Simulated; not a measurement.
The numbers below are computed, except where a source is named.
Effect of the nuclear size on the seaborgium ion Sg3+, [Rn] 5f14 6d3. Level of theory: Dirac Kohn-Sham, relativistic LDA (MacDonald-Vosko exchange, VWN5 correlation), spin-unpolarised, spherical densities, finite nucleus; open shells fill j = l - 1/2 first; Fermi nuclear charge, rms radius 5.97 fm (a radial shooting solver on a logarithmic mesh with Libxc functionals). The rms radius is varied about that value; shifts are against it.

rms radius (fm)  total energy shift (eV)  density at nucleus (e/bohr^3)  1s1/2 shift (meV)  2s1/2 shift (meV)  6s1/2 shift (meV)  6p1/2 shift (meV)  6d3/2 shift (meV)  7s1/2 (empty) shift (meV)  7p1/2 (empty) shift (meV)
5.173                               -357                      2.252e+07            -130000             -25700               -111              -12.1               1.31                      -17.9                      -2.19
5.6862                              -127                      2.088e+07             -46500              -9180              -39.4              -4.32              0.469                      -6.40                     -0.782
5.9666                                 0                      2.009e+07              0.000              0.000              0.000              0.000              0.000                      0.000                      0.000
6.3127                               159                       1.92e+07              58000              11400               49.2               5.41             -0.585                       7.97                      0.978
6.9093                               437                      1.786e+07             159000              31500                135               14.9              -1.61                       21.9                       2.70

Slopes of the eigenvalues against <r^2> in GHz/fm^2, as finite differences over the two radii next to the reference (eigenvalue slopes, not the field-shift constants of lines): 1s1/2 3360000, 2s1/2 663000, 6s1/2 2850, 6p1/2 313, 6d3/2 -33.9, 7s1/2 (empty) 462, 7p1/2 (empty) 56.6.

Time and hardware: 5 timed runs behind this needed 0.2 to 0.25 s of wall time each (median 0.21 s), on one thread (processor not recorded).
